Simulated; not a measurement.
Reactions of FGeH5Si, SMILES `F[SiH2][GeH3]`.

Isolated molecules relaxed with PBE0-D4/def2-TZVP; ΔE leaves out vibrations. CCSD(T)/CBS is the MP2 limit (def2-TZVPP, def2-QZVPP) plus CCSD(T) − MP2 in def2-TZVPP, frozen cores. This one scheme is used for every species, atoms too. DFT in def2-TZVPP. No spin–orbit coupling; open shells (•) take unrestricted orbitals. Spin–orbit coupling would lower the free atoms: a little for F. def2 core potentials past Kr. Bonds to Ge, Te are less sure, by a few kJ/mol each and by 10 to 20 or more in all where they break to atoms, as the def2 sets lack core-valence functions. Scalar relativity is left out up to krypton. Each species was taken in one conformer, which may not be the lowest. Close contacts that the SMILES don't draw, and that count in the energies: S···B 2.10 Å in `BC([SiH3])=S`.

| reaction | B2PLYP (kJ/mol) | ωB97X-V (kJ/mol) | CCSD(T)/CBS(def2) (kJ/mol) |
| --- | --- | --- | --- |
| `F[SiH2][GeH3]` + `C=C(C)[SiH2][SiH3]` → `F[SiH2][GeH2][SiH3]` + `C=C(C)[SiH3]` | -22 | -18 | -22 |
| `F[SiH2][GeH3]` + `COB(S)S` → `F[SiH](S)[GeH3]` + `COBS` | -11 | -9 | -10 |
| `F[SiH2][GeH3]` + `O[SiH](Cl)Cl` → `Cl[SiH](Cl)[O][GeH3]` + `F[SiH3]` | -36 | -35 | -34 |
| `F[SiH2][GeH3]` + `C=CN=C` → `C=C[SiH](F)[GeH3]` + `C=N` | -29 | -34 | -37 |
| `F[SiH2][GeH3]` + `OC(O)O` → `OC(O)[O][GeH3]` + `F[SiH3]` | -21 | -20 | -17 |
| `F[SiH2][GeH3]` + H₂S → `S[SiH2][GeH3]` + H–F | 72 | 69 | 62 |
| `F[SiH2][GeH3]` + H₂Te → `F[SiH2][TeH]` + GeH₄ | -52 | -51 | -54 |
| `F[SiH2][GeH3]` + F• → `F[SiH][GeH3]`• + H–F | -186 | -176 | -191 |
| `F[SiH2][GeH3]` + `BC([SiH3])=S` → `[SiH3][C](=S)[GeH3]` + `B[SiH2]F` | 94 | 90 | 89 |
| `F[SiH2][GeH3]` + `NC[SiH3]` → `F[SiH2]NC[SiH3]` + GeH₄ | -62 | -62 | -62 |

Largest T1 diagnostic: 0.020, for `BC([SiH3])=S`.

Wall times of runs on species here (2 to 15 atoms): PBE0-D4/def2-TZVPP single point (27 runs), 0.15 to 8.5 s each on 2 to 4 threads, plus one NVIDIA H100 GPU for one of the runs; PBE0-D4/def2-TZVP vibrational analysis (20 runs), 1.2 s to 4.9 min each on 2 to 4 threads, plus one NVIDIA H100 GPU for one of the runs. They ran on various AMD EPYC, Arm Neoverse and Intel Xeon processors (where recorded). Some hosts and some GPUs were shared, and the program was a development build.
